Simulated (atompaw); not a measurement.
# Ni (Z = 28) PAW (atompaw): all-electron and pseudo phase curves

nickel, PAW, made with atompaw 4.2.0.5 (PBEsol, scalar-relativistic). Core [Ar], reference 3d8 4s2 4p0. Waves: 4s (bound): rc 2.75 bohr; 4s channel at 2.25 Ry: rc 2.55 bohr; 4p (bound, empty): rc 2.75 bohr; 4p channel at 0.25 Ry: rc 2.75 bohr; 3d (bound): rc 1.00 bohr; 3d channel at 0.1 Ry: rc 1.00 bohr. Local part: bessel scheme, radius 1.90 bohr. Core correction: smooth core density matched at 2.00 bohr. Augmentation charge: sinc compensation charge, radius 2.10 bohr; PAW radius 2.75 bohr; waves and projectors: custom rrkj gramschmidtortho.

The phase is arctan(r·u′/u) with u = r·R(r), unwrapped; energies in Ry, scanned from -3 to 5 Ry. A pole is an energy at which the radial function vanishes at the test radius. The pseudo phase is shifted by a multiple of π to meet the all-electron one at the reference energy, and phase errors are pseudo minus all-electron; the curves can meet again beyond the range given. Levels narrower than the energy grid can be missing from the lists of poles.

**Question.** For each channel, where are the poles, and over which energies does the pseudopotential scatter like the atom?

**Answer.**

```tsv
channel	radius (bohr)	reference energy (Ry)	poles, all-electron	poles, pseudo	unbroken range about the reference energy with phases within 0.05 rad	phase error 1 Ry above the reference energy (rad)
s	2.75	-0.42	0.83	0.82	below 3.6	-0.000
p	2.75	-0.09	1.77	1.77	below 3.6	-0.000
d	2.75	-0.65	-0.59, 3.49	-0.59, 3.51	the whole range	+0.000
```

Phases in the p channel:

```csv
E (Ry),all-electron,pseudo
-3.00,1.346,1.345
-2.52,1.322,1.321
-2.04,1.288,1.288
-1.56,1.237,1.237
-1.08,1.150,1.150
-0.60,0.963,0.963
-0.12,0.374,0.373
0.36,-0.851,-0.851
0.84,-1.319,-1.319
1.32,-1.485,-1.485
1.80,-1.575,-1.576
2.28,-1.641,-1.643
2.76,-1.702,-1.709
3.24,-1.775,-1.794
3.72,-1.887,-1.952
4.20,-2.123,-2.467
4.68,-2.874,-3.943
```

Cost: the atompaw run behind this took 7.2 s of wall time on one thread (processor not recorded).
